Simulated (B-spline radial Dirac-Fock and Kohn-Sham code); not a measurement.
# Dipole and non-dipole photoemission parameters of Am 5f5/2

System: atomic americium in the configuration [Rn] 5f7 7s2; threshold 7.62 eV (orbital energy of the model). Level of theory: Dirac-Hartree-Slater photoionisation with a Latter tail; cross sections with all multipoles, angular parameters from the dipole term and its interference with E2; a radial B-spline solver.

```
hν (eV)  σ (kb)       β       γ       δ
   66.8    6410   0.387   0.001   0.009
   67.8    6370   0.387   0.001   0.009
   80.4    5400   0.410  -0.001   0.009
   81.8    5260   0.414  -0.001   0.009
    151     550   0.964  -0.052   0.011
    167     271   1.203  -0.094   0.015
    206    36.9   1.813  -0.413   0.078
    300    51.1  -0.532   0.015   0.017
    600    74.8   0.574  -0.009  -0.003
    601    74.7   0.576  -0.009  -0.003
    800    51.2   0.790  -0.025   0.007
    856    45.8   0.832  -0.025   0.011
    863    45.1   0.837  -0.025   0.011
    960    37.2   0.895  -0.021   0.017
 1253.6    21.3   1.010   0.015   0.033
   1320    18.9   1.027   0.026   0.036
   1410    16.2   1.047   0.043   0.040
   1760    9.33   1.096   0.120   0.057
   2180       ?       ?       ?       ?
   3110    1.84   1.117   0.457   0.113
   3950   0.858   1.089   0.655   0.144
   3970   0.843   1.088   0.660   0.145
   4440   0.581   1.069   0.761   0.162
 5414.7   0.294   1.026   0.951   0.198
   6000   0.204   1.001   1.054   0.218
   6290   0.173   0.989   1.102   0.228
 8047.8  0.0695   0.921   1.357   0.288
  10500  0.0250   0.839   1.633   0.369
  11700  0.0163   0.805   1.743   0.407
  12000  0.0147   0.797   1.768   0.416
```

Question: Give the values at 2180 eV.

Answer: σ = 5.23 kb, β = 1.120, γ = 0.223, δ = 0.075.

Values without a named source are computed, but for edge energies of neutral atoms, which are taken from tables.
